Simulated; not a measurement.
Reaction (substitution at a C–Zn bond): `C[CH2][Zn][CH3]` + `[OH][Al]([OH])[SiH3]` → `C[O][Al]([OH])[SiH3]` + `C[CH2][ZnH]`

Calculated with an electronic-structure code (gas phase, PBE0-D4/def2-TZVP geometries, no zero-point term in ΔE). CCSD(T)/CBS is the MP2 limit (def2-TZVPP, def2-QZVPP) plus CCSD(T) − MP2 in def2-TZVPP, frozen cores. Functionals use def2-TZVPP. Scalar relativity is left out up to krypton. One conformer a species, not always the lowest.

`C[CH2][Zn][CH3]`:

Cartesian coordinates in Å:
```
C 2.100 0.220 -0.017
C 0.905 0.089 -0.963
Zn -0.837 -0.088 -0.093
C -2.570 -0.264 0.773
H 2.198 -0.648 0.641
H 3.046 0.314 -0.562
H 2.016 1.098 0.628
H 0.862 0.956 -1.631
H 1.043 -0.778 -1.620
H -2.692 0.481 1.564
H -2.686 -1.253 1.225
H -3.384 -0.127 0.056
```

`[OH][Al]([OH])[SiH3]`:

Cartesian coordinates in Å:
```
O 1.288 -1.672 0.216
Al 0.311 -0.325 0.531
O 0.008 0.276 2.085
Si -0.742 0.812 -1.345
H 1.745 -2.207 0.862
H 0.342 -0.073 2.909
H -2.200 0.505 -1.389
H -0.151 0.394 -2.645
H -0.601 2.289 -1.225
```

`C[O][Al]([OH])[SiH3]`:

Z-matrix (Å, degrees):
```
C
O 1 1.396
H 1 1.095 2 110.2
H 1 1.098 2 112.6 3 120.6
H 1 1.095 2 110.2 3 -118.9
Al 2 1.686 1 136.1 3 -120.7
Si 6 2.439 2 122.9 1 0.0
O 6 1.691 2 118.8 1 180.0
H 7 1.491 6 111.3 2 -0.5
H 7 1.490 6 111.3 2 119.5
H 7 1.490 6 111.3 2 -120.4
H 8 0.956 6 123.5 2 -0.0
```

`C[CH2][ZnH]`:

Cartesian coordinates in Å:
```
C 0.829 0.078 0.777
C -0.408 -0.481 0.075
Zn -0.980 0.491 -1.522
H 1.705 0.084 0.122
H 1.097 -0.510 1.662
H 0.679 1.108 1.114
H -1.254 -0.508 0.771
H -0.235 -1.524 -0.214
H -1.433 1.261 -2.785
```

| level | ΔE (kcal/mol) |
| --- | --- |
| B2PLYP | 20.5 |
| LC-ωPBE | 20.4 |

What does CCSD(T)/CBS give? (An estimate is asked.)

Computed: +22.1 kcal/mol. The listed levels differ from it by -1.6, -1.7 kcal/mol.

Largest T1 diagnostic among the species: 0.013.

The D4 term adds −0.8 kcal/mol with B3LYP and −0.4 kcal/mol with PBE0; it sums over pairs of atoms, weighted by their polarisabilities, and B3LYP, whose exchange is more repulsive, gets the larger term. From BLYP to BHLYP (50 % exact exchange), in def2-TZVPP and without D4, ΔE moves by −1.2 kcal/mol. At CCSD(T), def2-SVP lies −5.5 kcal/mol from the extrapolated value and def2-TZVPP −1.5 kcal/mol.

B3LYP here is the variant with VWN-RPA as its local correlation; programs differ in this.

CCSD(T)/CBS has its own doubt, a few kJ/mol, so smaller differences from it don't rank the levels.

Wall times of runs on species here (9 to 12 atoms): LC-wPBE/def2-TZVPP single point (4 runs), 1.8 to 6.6 s each on 2 to 4 threads; CCSD(T)/def2-SVP single point (2 runs), 2.9 to 3.3 s each on 2 to 4 threads; PBE0-D4/def2-TZVPP single point (4 runs), 2 to 11 s each on 2 to 4 threads; MP2/def2-QZVPP single point (2 runs), 24 to 30 s each on 2 to 4 threads; PBE0-D4/def2-TZVP vibrational analysis (4 runs), 71 s to 2.3 min each on 2 to 4 threads, plus one NVIDIA H100 GPU for one of the runs; CCSD(T)/def2-TZVPP single point (2 runs), 96 s to 3.7 min each on 2 to 4 threads. They ran on various AMD EPYC and Arm Neoverse processors (where recorded). Some hosts and some GPUs were shared, and the program was a development build.
